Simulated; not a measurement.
Values are calculated unless marked as measured or tabulated.
Species: Bh. Configuration: [Rn] 5f14 6d4 7s1 7p2 (not the ground configuration).

Code: a radial shooting solver on a logarithmic mesh with Libxc functionals. Model: Dirac Kohn-Sham, PBE, spin-unpolarised, spherical densities, point nucleus; open shells fill j = l - 1/2 first.

Energy parts (eV):
total: -1139753.15
kinetic: 1575176.18
electron-nucleus: -3109459.78
Hartree: 412007.68
exchange-correlation: -17477.23

Orbitals (lengths in bohr, moments of r in powers of bohr; <r^-3> diverges for s and p1/2; r(max) is where P^2 peaks):
\begin{tabular}{lrrrrrrr}
orbital & occ. & eigenvalue (eV) & <r^2> & <r^-3> & r(max) & <r^4> & small-component weight \\ \hline
1s1/2 & 2 & -170168.9 & 0.0001634 & - & 0.005883 & 8.184e-08 & 1.85e-01 \\
2s1/2 & 2 & -33821.15 & 0.002345 & - & 0.03761 & 0.00001016 & 4.51e-02 \\
2p1/2 & 2 & -32719.83 & 0.001551 & - & 0.02535 & 5.511e-06 & 4.52e-02 \\
2p3/2 & 4 & -24299.32 & 0.002705 & 62070 & 0.03652 & 0.00001446 & 3.52e-02 \\
3s1/2 & 2 & -8934.424 & 0.01541 & - & 0.1077 & 0.0003646 & 1.58e-02 \\
3p1/2 & 2 & -8443.802 & 0.01362 & - & 0.09868 & 0.0003008 & 1.57e-02 \\
3p3/2 & 4 & -6428.195 & 0.01962 & 16500 & 0.1205 & 0.0006036 & 1.27e-02 \\
3d3/2 & 4 & -5719.303 & 0.01444 & 2979 & 0.09143 & 0.0003671 & 1.26e-02 \\
3d5/2 & 6 & -5357.166 & 0.01597 & 2062 & 0.09686 & 0.0004403 & 1.20e-02 \\
4s1/2 & 2 & -2480.222 & 0.06965 & - & 0.2386 & 0.006942 & 6.04e-03 \\
4p1/2 & 2 & -2251.864 & 0.06829 & - & 0.2337 & 0.006828 & 5.93e-03 \\
4p3/2 & 4 & -1688.376 & 0.09296 & 4725 & 0.2740 & 0.01250 & 4.79e-03 \\
4d3/2 & 4 & -1348.560 & 0.08908 & 826.9 & 0.2601 & 0.01208 & 4.56e-03 \\
4d5/2 & 6 & -1253.739 & 0.09626 & 553.3 & 0.2707 & 0.01404 & 4.32e-03 \\
4f5/2 & 6 & -806.5508 & 0.08409 & 148.0 & 0.2230 & 0.01204 & 3.97e-03 \\
4f7/2 & 8 & -779.2201 & 0.08730 & 135.2 & 0.2275 & 0.01292 & 3.86e-03 \\
5s1/2 & 2 & -609.9038 & 0.2754 & - & 0.4792 & 0.1055 & 2.21e-03 \\
5p1/2 & 2 & -512.4667 & 0.2899 & - & 0.4865 & 0.1188 & 2.09e-03 \\
5p3/2 & 4 & -357.6407 & 0.3936 & 1289 & 0.5642 & 0.2193 & 1.64e-03 \\
5d3/2 & 4 & -220.2050 & 0.4570 & 199.4 & 0.5884 & 0.3093 & 1.40e-03 \\
5d5/2 & 6 & -197.8908 & 0.4963 & 130.4 & 0.6113 & 0.3655 & 1.31e-03 \\
6s1/2 & 2 & -100.2191 & 1.235 & - & 0.9754 & 2.168 & 5.93e-04 \\
6p1/2 & 2 & -68.3866 & 1.472 & - & 1.040 & 3.170 & 4.97e-04 \\
6p3/2 & 4 & -40.5574 & 2.203 & 213.7 & 1.246 & 7.244 & 3.33e-04 \\
5f5/2 & 6 & -40.5357 & 0.7971 & 23.03 & 0.6808 & 1.149 & 8.55e-04 \\
5f7/2 & 8 & -36.4568 & 0.8423 & 20.52 & 0.6949 & 1.297 & 8.17e-04 \\
7s1/2 & 1 & -9.0106 & 8.771 & - & 2.391 & 119.4 & 8.08e-05 \\
6d3/2 & 4 & -7.6719 & 4.807 & 16.77 & 1.588 & 42.61 & 1.57e-04 \\
6d5/2 & 0 & -5.9031 & 5.716 & 9.883 & 1.693 & 62.17 & 1.32e-04 \\
7p1/2 & 2 & -3.5707 & 15.08 & - & 2.938 & 387.7 & 4.54e-05 \\
7p3/2 & 0 & -1.7082 & 27.22 & 12.66 & 3.831 & 1301 & 2.42e-05 \\
\end{tabular}

The highest occupied level is 7p1/2 at -3.571 eV. The configuration is held as typed, so some empty levels lie below it. The density falls to 0.001 e/bohr^3 at r = 5.03 bohr. Summed over all electrons, <r^2> = 94.51 bohr^2, which gives a Langevin (diamagnetic) susceptibility term of -74.9 x 10^-6 cm^3/mol.

The run behind this took 0.34 s on one thread (processor not recorded).
